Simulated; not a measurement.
Results of a calculation; reference values are marked as such.
Q: The mean radii <r> (bohr) of the occupied orbitals of an atom or ion are listed with their occupations. Code: a radial shooting solver on a logarithmic mesh with Libxc functionals. Model: scalar-relativistic Kohn-Sham, SCAN, spin-polarised, spherical densities, finite nucleus; meta-GGA in the generalised Kohn-Sham scheme; Fermi nuclear charge, rms radius of each element as measured or else 0.836 A^(1/3) + 0.57 fm.

| orbital | occ. | <r> |
|---|---|---|
| 1s down | 1 | 0.01480 |
| 1s up | 1 | 0.01480 |
| 2s up | 1 | 0.06220 |
| 2s down | 1 | 0.06220 |
| 2p up | 3 | 0.05719 |
| 2p down | 3 | 0.05719 |
| 3s up | 1 | 0.1596 |
| 3s down | 1 | 0.1595 |
| 3p up | 3 | 0.1624 |
| 3p down | 3 | 0.1623 |
| 3d up | 5 | 0.1474 |
| 3d down | 5 | 0.1473 |
| 4s up | 1 | 0.3321 |
| 4s down | 1 | 0.3324 |
| 4p up | 3 | 0.3486 |
| 4p down | 3 | 0.3490 |
| 4d up | 5 | 0.3513 |
| 4d down | 5 | 0.3517 |
| 4f up | 2 | 0.3290 |

Name the element and its charge. Open shells, if any, are filled with parallel spins first.

A: Z = 87, francium, charge +39: Fr39+ in [Kr] 4d10 4f2. The 1s radius gives Z: for a bare nucleus <r> = (2 gamma + 1)/(2Z) with gamma = sqrt(1 - (Z/c)^2), 0.01463 bohr for Z = 87, and screening makes it slightly larger (0.01480 here). The occupations add up to 48, and the charge is Z minus that.

Run time: the run behind this needed 0.21 s of wall time on one thread (processor not recorded).
